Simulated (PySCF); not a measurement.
PySCF input file for BF2, SMILES F[B]F (connectivity only; charge and spin as stated), charge +1, multiplicity 1, PBE/def2-TZVPD. Geometry optimised at ωB97X-D3(BJ)/def2-TZVP. The spin state was assumed, not searched. The isomer is the one that the SMILES or the coordinates give; other isomers of the formula were not compared.

```python
import numpy as np
from pyscf import gto, scf, dft, lo
from pyscf.data import radii
from pyscf.prop.polarizability import rks as pol

mol = gto.M(
    atom='''
    F     0.00000000    0.00000000    1.23206553
    B     0.00000000    0.00000000    0.00000000
    F     0.00000000    0.00000000   -1.23206553
    ''',
    basis='def2-TZVPD',
    charge=1,
    spin=0,
    symmetry=True,
    symmetry_subgroup='D2h',
    max_memory=1600,
    verbose=4,
)
mf = dft.RKS(mol, xc='pbe').density_fit(auxbasis='def2-universal-jkfit')
mf.grids.level = 3
mf.conv_tol = 1e-10
mf.max_cycle = 100
mf.kernel()
mf.analyze()

# [left out here: the lines that compute and print the populations, bond orders and multipoles]
```

Log of the run:

```
[...]
cycle= 7 E= -224.127135916437  delta_E= -1.23e-08  |g|= 2.5e-05  |ddm|= 0.000207
HOMO (B3g) = -0.754480740557375  LUMO (Ag) = -0.349973652454278  gap/eV = 11.00720
cycle= 8 E= -224.127135916526  delta_E= -8.99e-11  |g|= 2.72e-07  |ddm|= 1e-05
HOMO (B3g) = -0.754480718501168  LUMO (Ag) = -0.349973650611229  gap/eV = 11.00720
Extra cycle  E= -224.127135916526  delta_E= 2.27e-13  |g|= 2.46e-07  |ddm|= 3.17e-07
converged SCF energy = -224.127135916526
**** SCF Summaries ****
Total Energy =                        -224.127135916526271
Nuclear Repulsion Energy =              56.050286566380940
One-electron Energy =                 -414.371482057557500
Two-electron Energy =                  134.194059574650282
Two-electron Coulomb Energy =          158.662410977740677
DFT Exchange-Correlation Energy =      -24.468351403090409
HOMO-LUMO gap [eV] =                    11.007197972171472
Wave-function symmetry = Ag
occupancy for each irrep:     Ag  B1g  B2g  B3g   Au  B1u  B2u  B3u
                               4    0    1    1    0    3    1    1
**** MO energy ****
MO #1 (Ag #1), energy= -24.6676765245526 occ= 2
MO #2 (B1u #1), energy= -24.6676680015837 occ= 2
MO #3 (Ag #2), energy= -7.0288321835362 occ= 2
MO #4 (B1u #2), energy= -1.52555753141075 occ= 2
MO #5 (Ag #3), energy= -1.51809530333328 occ= 2
MO #6 (Ag #4), energy= -0.86798816588378 occ= 2
MO #7 (B1u #3), energy= -0.86087720813051 occ= 2
MO #8 (B2u #1), energy= -0.806782857594866 occ= 2
MO #9 (B3u #1), energy= -0.806782857594866 occ= 2
MO #10 (B2g #1), energy= -0.754480718501168 occ= 2
MO #11 (B3g #1), energy= -0.754480718501168 occ= 2
MO #12 (Ag #5), energy= -0.349973650611229 occ= 0
MO #13 (B2u #2), energy= -0.341195660776206 occ= 0
MO #14 (B3u #2), energy= -0.341195660776207 occ= 0
MO #15 (B1u #4), energy= -0.130107813439921 occ= 0
MO #16 (Ag #6), energy= -0.120508968434979 occ= 0
MO #17 (B2u #3), energy= -0.108751762894992 occ= 0
MO #18 (B3u #3), energy= -0.108751762894993 occ= 0
MO #19 (Ag #7), energy= -0.0731279030955244 occ= 0
MO #20 (B1g #1), energy= -0.073127893128337 occ= 0
MO #21 (B2g #2), energy= -0.0535520699119102 occ= 0
MO #22 (B3g #2), energy= -0.0535520699119079 occ= 0
MO #23 (Ag #8), energy= -0.0534076558490928 occ= 0
MO #24 (B1u #5), energy= 0.0124422317168467 occ= 0
MO #25 (Ag #9), energy= 0.0302520941925728 occ= 0
MO #26 (B2u #4), energy= 0.0545164559651327 occ= 0
MO #27 (B3u #4), energy= 0.0545164559651046 occ= 0
MO #28 (B2g #3), energy= 0.110044965783844 occ= 0
MO #29 (B3g #3), energy= 0.110044965783894 occ= 0
MO #30 (B1u #6), energy= 0.117588050373946 occ= 0
MO #31 (Ag #10), energy= 0.124037076397013 occ= 0
MO #32 (Ag #11), energy= 0.174636998792667 occ= 0
MO #33 (B1g #2), energy= 0.193838462133283 occ= 0
MO #34 (Ag #12), energy= 0.193838557719384 occ= 0
MO #35 (Au #1), energy= 0.221502679074038 occ= 0
MO #36 (B1u #7), energy= 0.221502874448909 occ= 0
MO #37 (B1u #8), energy= 0.303394982575358 occ= 0
MO #38 (B2u #5), energy= 0.319600580705717 occ= 0
MO #39 (B3u #5), energy= 0.319600580705725 occ= 0
MO #40 (B2g #4), energy= 0.339107069834723 occ= 0
MO #41 (B3g #4), energy= 0.339107069834724 occ= 0
MO #42 (B1u #9), energy= 0.357305901074494 occ= 0
MO #43 (Ag #13), energy= 0.391401958882454 occ= 0
MO #44 (B2g #5), energy= 0.422803984828283 occ= 0
MO #45 (B3g #5), energy= 0.42280398482829 occ= 0
MO #46 (Ag #14), energy= 0.451868007902565 occ= 0
MO #47 (B1g #3), energy= 0.451868149951394 occ= 0
MO #48 (Ag #15), energy= 0.588832735774933 occ= 0
MO #49 (B2u #6), energy= 0.595403708707933 occ= 0
MO #50 (B3u #6), energy= 0.595403708707921 occ= 0
MO #51 (B1u #10), energy= 0.723743961277485 occ= 0
MO #52 (Ag #16), energy= 0.724702246657394 occ= 0
MO #53 (B2u #7), energy= 0.776439252168019 occ= 0
MO #54 (B3u #7), energy= 0.776439252168085 occ= 0
MO #55 (B1u #11), energy= 0.785249695057011 occ= 0
MO #56 (B2g #6), energy= 0.933910178106927 occ= 0
MO #57 (B3g #6), energy= 0.933910178106929 occ= 0
MO #58 (Ag #17), energy= 1.14322772459726 occ= 0
MO #59 (B1u #12), energy= 1.23574543963137 occ= 0
MO #60 (B2u #8), energy= 1.31141443011648 occ= 0
MO #61 (B3u #8), energy= 1.31141443011648 occ= 0
MO #62 (B1u #13), energy= 1.3249467463781 occ= 0
MO #63 (Au #2), energy= 1.32494681408316 occ= 0
MO #64 (Ag #18), energy= 1.34544599517362 occ= 0
MO #65 (Ag #19), energy= 1.43062568717616 occ= 0
MO #66 (B1g #4), energy= 1.43062619940003 occ= 0
MO #67 (B2g #7), energy= 1.50076270126641 occ= 0
MO #68 (B3g #7), energy= 1.50076270126641 occ= 0
MO #69 (B2u #9), energy= 1.68711879926265 occ= 0
MO #70 (B3u #9), energy= 1.68711879926266 occ= 0
MO #71 (Ag #20), energy= 1.89858000622878 occ= 0
MO #72 (B1g #5), energy= 1.89858115814638 occ= 0
MO #73 (Ag #21), energy= 2.05007049606895 occ= 0
MO #74 (B1u #14), energy= 2.11796948178999 occ= 0
MO #75 (B1u #15), energy= 2.12577271007847 occ= 0
MO #76 (Au #3), energy= 2.12577472148571 occ= 0
MO #77 (B2g #8), energy= 2.47403850422318 occ= 0
MO #78 (B3g #8), energy= 2.47403850422318 occ= 0
MO #79 (B2u #10), energy= 2.61843711913281 occ= 0
MO #80 (B3u #10), energy= 2.61843711913281 occ= 0
MO #81 (B1u #16), energy= 2.67563914104143 occ= 0
MO #82 (Ag #22), energy= 2.68026548064786 occ= 0
MO #83 (B2g #9), energy= 3.31088055893254 occ= 0
MO #84 (B3g #9), energy= 3.3108805589325 occ= 0
MO #85 (B2u #11), energy= 3.56956395056403 occ= 0
MO #86 (B3u #11), energy= 3.56956395056402 occ= 0
MO #87 (B1u #17), energy= 3.70147235586079 occ= 0
MO #88 (Ag #23), energy= 3.96378426474821 occ= 0
MO #89 (B1u #18), energy= 4.33917235415472 occ= 0
MO #90 (Ag #24), energy= 4.86970279135067 occ= 0
MO #91 (B2g #10), energy= 6.33150099096661 occ= 0
MO #92 (B3g #10), energy= 6.3315009909666 occ= 0
MO #93 (B2u #12), energy= 6.36077485999032 occ= 0
MO #94 (B3u #12), energy= 6.36077485999033 occ= 0
MO #95 (Ag #25), energy= 6.3709223877704 occ= 0
MO #96 (B1g #6), energy= 6.37093299162489 occ= 0
MO #97 (B1u #19), energy= 6.62210684192688 occ= 0
MO #98 (Au #4), energy= 6.62211795180873 occ= 0
MO #99 (B2u #13), energy= 6.67984007419723 occ= 0
MO #100 (B3u #13), energy= 6.67984007419722 occ= 0
MO #101 (B1u #20), energy= 6.71769310791819 occ= 0
MO #102 (B2g #11), energy= 6.78249815252222 occ= 0
MO #103 (B3g #11), energy= 6.78249815252221 occ= 0
MO #104 (Ag #26), energy= 7.14056866353702 occ= 0
MO #105 (B1g #7), energy= 7.91601364793408 occ= 0
MO #106 (Ag #27), energy= 7.91614686670641 occ= 0
MO #107 (Au #5), energy= 8.01062678761758 occ= 0
MO #108 (B1u #21), energy= 8.01076255783929 occ= 0
MO #109 (B2g #12), energy= 8.33731829212231 occ= 0
MO #110 (B3g #12), energy= 8.33731829212231 occ= 0
MO #111 (B2u #14), energy= 8.46426508597737 occ= 0
MO #112 (B3u #14), energy= 8.46426508597737 occ= 0
MO #113 (Ag #28), energy= 8.67672626865263 occ= 0
MO #114 (B1u #22), energy= 8.6995703988233 occ= 0
MO #115 (Ag #29), energy= 16.2798922849946 occ= 0
MO #116 (B1u #23), energy= 56.9461755498316 occ= 0
MO #117 (Ag #30), energy= 57.2169052611415 occ= 0
 ** Mulliken pop on meta-lowdin orthogonal AOs  **
 ** Mulliken pop  **
pop of  0 F 1s            1.99995
pop of  0 F 2s            1.73840
pop of  0 F 3s            0.00262
pop of  0 F 4s            0.00073
pop of  0 F 5s            0.00044
pop of  0 F 6s            0.00041
pop of  0 F 2px           1.77770
pop of  0 F 2py           1.77770
pop of  0 F 2pz           1.70378
pop of  0 F 3px           0.00542
pop of  0 F 3py           0.00542
pop of  0 F 3pz           0.00076
pop of  0 F 4px           0.00112
pop of  0 F 4py           0.00112
pop of  0 F 4pz           0.00082
pop of  0 F 5px           0.00042
pop of  0 F 5py           0.00042
pop of  0 F 5pz           0.00099
pop of  0 F 3dxy          0.00000
pop of  0 F 3dyz          0.00380
pop of  0 F 3dz^2         0.00998
pop of  0 F 3dxz          0.00380
pop of  0 F 3dx2-y2       0.00000
pop of  0 F 4dxy          0.00000
pop of  0 F 4dyz          0.00062
pop of  0 F 4dz^2         0.00319
pop of  0 F 4dxz          0.00062
pop of  0 F 4dx2-y2       0.00000
pop of  0 F 5dxy          0.00000
pop of  0 F 5dyz          0.00008
pop of  0 F 5dz^2         0.00031
pop of  0 F 5dxz          0.00008
pop of  0 F 5dx2-y2       0.00000
pop of  0 F 4f-3          0.00000
pop of  0 F 4f-2          0.00000
pop of  0 F 4f-1          0.00016
pop of  0 F 4f+0          0.00050
pop of  0 F 4f+1          0.00016
pop of  0 F 4f+2          0.00000
pop of  0 F 4f+3          0.00000
pop of  1 B 1s            1.99947
pop of  1 B 2s            0.44905
pop of  1 B 3s            0.00991
pop of  1 B 4s            0.00134
pop of  1 B 5s            0.00211
pop of  1 B 6s            0.00011
pop of  1 B 2px           0.39323
pop of  1 B 2py           0.39323
pop of  1 B 2pz           0.57718
pop of  1 B 3px           0.01946
pop of  1 B 3py           0.01946
pop of  1 B 3pz           0.02146
pop of  1 B 4px           0.00008
pop of  1 B 4py           0.00008
pop of  1 B 4pz           0.00868
pop of  1 B 3dxy          0.00000
pop of  1 B 3dyz          0.00301
pop of  1 B 3dz^2         0.00094
pop of  1 B 3dxz          0.00301
pop of  1 B 3dx2-y2       0.00000
pop of  1 B 4dxy          0.00000
pop of  1 B 4dyz          0.00331
pop of  1 B 4dz^2         0.00018
pop of  1 B 4dxz          0.00331
pop of  1 B 4dx2-y2       0.00000
pop of  1 B 5dxy          0.00000
pop of  1 B 5dyz          0.00092
pop of  1 B 5dz^2         0.00104
pop of  1 B 5dxz          0.00092
pop of  1 B 5dx2-y2       0.00000
pop of  1 B 4f-3          0.00000
pop of  1 B 4f-2          0.00000
pop of  1 B 4f-1          0.00132
pop of  1 B 4f+0          0.00276
pop of  1 B 4f+1          0.00132
pop of  1 B 4f+2          0.00000
pop of  1 B 4f+3          0.00000
pop of  2 F 1s            1.99995
pop of  2 F 2s            1.73840
pop of  2 F 3s            0.00262
pop of  2 F 4s            0.00073
pop of  2 F 5s            0.00044
pop of  2 F 6s            0.00041
pop of  2 F 2px           1.77770
pop of  2 F 2py           1.77770
pop of  2 F 2pz           1.70378
pop of  2 F 3px           0.00542
pop of  2 F 3py           0.00542
pop of  2 F 3pz           0.00076
pop of  2 F 4px           0.00112
pop of  2 F 4py           0.00112
pop of  2 F 4pz           0.00082
pop of  2 F 5px           0.00042
pop of  2 F 5py           0.00042
pop of  2 F 5pz           0.00099
pop of  2 F 3dxy          0.00000
pop of  2 F 3dyz          0.00380
pop of  2 F 3dz^2         0.00998
pop of  2 F 3dxz          0.00380
pop of  2 F 3dx2-y2       0.00000
pop of  2 F 4dxy          0.00000
pop of  2 F 4dyz          0.00062
pop of  2 F 4dz^2         0.00319
pop of  2 F 4dxz          0.00062
pop of  2 F 4dx2-y2       0.00000
pop of  2 F 5dxy          0.00000
pop of  2 F 5dyz          0.00008
pop of  2 F 5dz^2         0.00031
pop of  2 F 5dxz          0.00008
pop of  2 F 5dx2-y2       0.00000
pop of  2 F 4f-3          0.00000
pop of  2 F 4f-2          0.00000
pop of  2 F 4f-1          0.00016
pop of  2 F 4f+0          0.00050
pop of  2 F 4f+1          0.00016
pop of  2 F 4f+2          0.00000
pop of  2 F 4f+3          0.00000
 [note: PySCF takes these on meta-Lowdin orbitals]
 ** Mulliken atomic charges  **
charge of    0F =     -0.04156
charge of    1B =      1.08311
charge of    2F =     -0.04156

WARN: System has nonzero charge 1; the dipole moment is origin-dependent.
Location of origin: [0. 0. 0.]

Dipole moment(X, Y, Z, Debye):  0.00000,  0.00000,  0.00000
Mulliken charges [0.0821 0.8358 0.0821] spin [0. 0. 0.]
lowdin charges [ 0.5345 -0.0689  0.5345] spin [0. 0. 0.]
meta_lowdin charges [-0.0416  1.0831 -0.0416] spin [0. 0. 0.]
IAO charges [-0.0894  1.1788 -0.0894] spin [0. 0. 0.]
bond order F1-B2: Mayer 1.530, Wiberg (Lowdin) 2.416
bond order F1-F3: Mayer -0.009, Wiberg (Lowdin) 0.339
bond order B2-F3: Mayer 1.530, Wiberg (Lowdin) 2.416
dipole / D [ 0.  0. -0.] traceless quadrupole (Buckingham) / D A [[-0.1704  0.      0.    ]
 [ 0.     -0.1704  0.    ]
 [ 0.      0.      0.3409]]
ESP charges [0.0222 0.9555 0.0222]
Isotropic polarizability 10.9797135498
Polarizability anisotropy 6.59087801543
```

The calculation finished and met its thresholds.
